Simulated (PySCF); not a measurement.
Isomers of C3H7Ga, mass 111.980 u with the commonest isotopes. Method used: PySCF 2.14.0, PBE0-D3(BJ)/def2-SVP geometry optimisation, gas phase. One conformer each, none proved a minimum here; rigid rotors.

Question: Order these by rotational constant A, largest first.
A. `C=[C](C)[GaH2]`
B. `[CH2:1]=[CH:2][CH2:3][GaH2:4]` with C1–C2–C3–Ga4 104°, C2–C3–Ga4–H -14° and 168°
C. `[GaH2:1][CH:2]1[CH2:3][CH2:4]1` with H–Ga1–C2–C3 -146° and 34°

Answer: B (16096 MHz), C (14858 MHz), A (8950 MHz).

Question: Order these by rotational constant B, largest first.
A. `C=[C](C)[GaH2]`
B. `[GaH2:1][CH:2]1[CH2:3][CH2:4]1` with H–Ga1–C2–C3 -146° and 34°
C. `[CH2:1]=[CH:2][CH2:3][GaH2:4]` with C1–C2–C3–Ga4 104°, C2–C3–Ga4–H -14° and 168°

Answer: A (2900 MHz), B (2461 MHz), C (1962 MHz).

Question: Order these by out-of-plane moment Σ m c² = (Ia + Ib − Ic)/2, largest first.
A. `[GaH2:1][CH:2]1[CH2:3][CH2:4]1` with H–Ga1–C2–C3 -146° and 34°
B. `[CH2:1]=[CH:2][CH2:3][GaH2:4]` with C1–C2–C3–Ga4 104°, C2–C3–Ga4–H -14° and 168°
C. `C=[C](C)[GaH2]`

Answer: A (14.36 u·Å²), B (9.36 u·Å²), C (1.57 u·Å²).

| SMILES | point group | Ia (u·Å²) | Ib (u·Å²) | Ic (u·Å²) | κ | μa (D) | μb (D) | μc (D) |
| --- | --- | --- | --- | --- | --- | --- | --- | --- |
| [GaH2][CH]1CC1 | Cs | 34.01 | 205.40 | 210.69 | -0.99 | 0.85 | 0.00 | 0.33 |
| C=C[CH2][GaH2] | C1 | 31.40 | 257.63 | 270.30 | -0.99 | 0.11 | 0.51 | 0.05 |
| C=[C](C)[GaH2] | near Cs | 56.47 | 174.27 | 227.60 | -0.80 | 0.82 | 0.15 | 0.00 |

Timing: 3 timed runs behind this (PBE0-D3(BJ)/def2-SVP geometry optimisation; inputs of 11 atoms) took 20 to 58 s of wall time each, on one thread (processor not recorded).
